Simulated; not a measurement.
Q: The mean radii <r> (bohr) of the occupied orbitals of an atom or ion are listed with their occupations. All-electron calculation, scalar-relativistic Kohn-Sham, LB94 model potential, spin-polarised, spherical densities, finite nucleus; Fermi nuclear charge, rms radius of each element as measured or else 0.836 A^(1/3) + 0.57 fm. Program: a radial shooting solver on a logarithmic mesh with Libxc functionals.

orbital  occ.      <r>
1s down     1  0.01386
1s up       1  0.01386
2s up       1  0.05793
2s down     1  0.05789
2p up       3  0.05371
2p down     3  0.05367
3s up       1   0.1447
3s down     1   0.1449
3p up       3   0.1467
3p down     3   0.1469
3d up       5   0.1315

Name the element and its charge. Open shells, if any, are filled with parallel spins first.

A: Z = 91, protactinium, charge +68: Pa68+ in [Ar] 3d5. The 1s radius gives Z: for a bare nucleus <r> = (2 gamma + 1)/(2Z) with gamma = sqrt(1 - (Z/c)^2), 0.01371 bohr for Z = 91, and screening makes it slightly larger (0.01386 here). The occupations add up to 23, and the charge is Z minus that.

The calculation behind this needed 0.13 s of wall time on one thread (processor not recorded).
